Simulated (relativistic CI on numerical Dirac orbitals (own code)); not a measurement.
**Sensitivity of the levels of Mt⁹²⁺ to α and to the nuclear radius**

Computed by Dirac-Coulomb-Breit CI, separate exchange-only KLI orbitals for each configuration, derivatives by finite differences, unscaled Slater integrals, QED left out (own radial code, finite nucleus).

Configurations in the expansion (outside the closed core [Ne]): 3s²3p⁵, 3s²3p⁴3d, 3s3p⁶, 3s²3p³3d², 3s3p⁵3d, 3p⁵3d², 3s3p⁴3d², 3p⁶3d. Levels of other configurations are missing.

With x = (α/α₀)² − 1 an excitation energy changes as ω = ω₀ + qx; K = 2q/ω₀ is the relative enhancement. Terms are leading LS components, so labels can repeat. The field-shift factor is F = δν/δ⟨r²⟩ for the transition from the lowest level.

Lowest level 3s²3p⁵ ²P°3/2.

```tsv
Level	ω₀ (cm⁻¹)	q (cm⁻¹)	F (GHz/fm²)
3s²3p⁴3d ²D3/2	3228974	396900	587
3s²3p⁴3d ⁴D5/2	3320257	387900	600
3s²3p⁴3d ²F7/2	3328720	357800	607
3s²3p⁴3d ⁴P1/2	3333696	403400	550
3s²3p⁴3d ²D3/2	3628470	410800	636
3s²3p³3d² ⁴F°3/2	6632841	820100	1280
3s²3p³3d² ²G°7/2	6718766	785800	1300
3s²3p³3d² ²F°5/2	6719660	810000	1270
3s²3p³3d² ⁴D°1/2	6732561	826100	1230
3s²3p⁴3d ²F7/2	7023138	4.362e+06	1450
3s²3p⁴3d ⁴F9/2	7040439	4.347e+06	1480
3s²3p³3d² ²P°3/2	7087943	865300	1300
3s²3p⁴3d ²P1/2	7183511	4.408e+06	1290
```

At this charge energies of transitions that change n are usually good to better than 1 %, and those within a shell (Δn = 0) to a few per cent.

Which transition from the lowest level has the largest |K|?

3s²3p⁴3d ²F7/2 at 7023138 cm⁻¹, K = 1.24.
